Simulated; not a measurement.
CH8BNSi (`BN[SiH2]C`). The species carries charge 0 and has multiplicity 1. Geometry: relaxed with PBE0-D4/def2-TZVP. It is one conformer, not always the lowest.

```xyz
12

B     0.873    0.117   -2.020
N     0.756   -0.493   -0.768
Si   -0.660   -0.515    0.260
C    -0.456    0.600    1.740
H     1.915    0.069   -2.611
H    -0.078    0.683   -2.481
H     1.580   -0.961   -0.415
H    -0.877   -1.912    0.727
H    -1.804   -0.083   -0.579
H    -1.343    0.556    2.378
H     0.405    0.302    2.342
H    -0.310    1.637    1.427
```

(1) What is the dipole moment at B3LYP/def2-TZVPP? (An estimate is asked.)

(2) And with PBE, r2SCAN, ωB97M-V? (Best estimate.)

(3) Give the Mulliken charges with B3LYP, r2SCAN, ωB97M-V in def2-TZVPP. (Estimate.)

Answers

(1) The program gave: 1.87 D, with components (0.37, -0.28, 1.81) D in this frame, pointing from negative to positive charge.

(2) Computed: PBE 2.00 D, r2SCAN 1.93 D, ωB97M-V 1.87 D.

(3) The calculation gave: 
| atom | B3LYP | r2SCAN | ωB97M-V |
| --- | --- | --- | --- |
| B1 | -0.12 | -0.02 | -0.15 |
| N2 | -0.21 | -0.26 | -0.23 |
| Si3 | 0.40 | 0.41 | 0.33 |
| C4 | -0.37 | -0.29 | -0.43 |
| H5 | 0.01 | -0.02 | 0.04 |
| H6 | 0.01 | -0.02 | 0.04 |
| H7 | 0.13 | 0.15 | 0.11 |
| H8 | -0.08 | -0.09 | -0.04 |
| H9 | -0.07 | -0.07 | -0.02 |
| H10 | 0.10 | 0.07 | 0.12 |
| H11 | 0.09 | 0.07 | 0.11 |
| H12 | 0.11 | 0.08 | 0.12 |

B3LYP here is the variant with VWN-RPA as its local correlation; programs differ in this.

Wall-clock times of runs on this molecule (12 atoms): PBE0-D4/def2-TZVPP single point, 5 s; B97M-V/def2-TZVPP single point, 14 s; wB97M-V/def2-TZVPP single point, 15 s; PBE0-D4/def2-TZVP relaxation, 37 s; PBE0-D4/def2-TZVP vibrational analysis, 3.8 min. They ran on 2 threads (processor not recorded). The program was a development build.
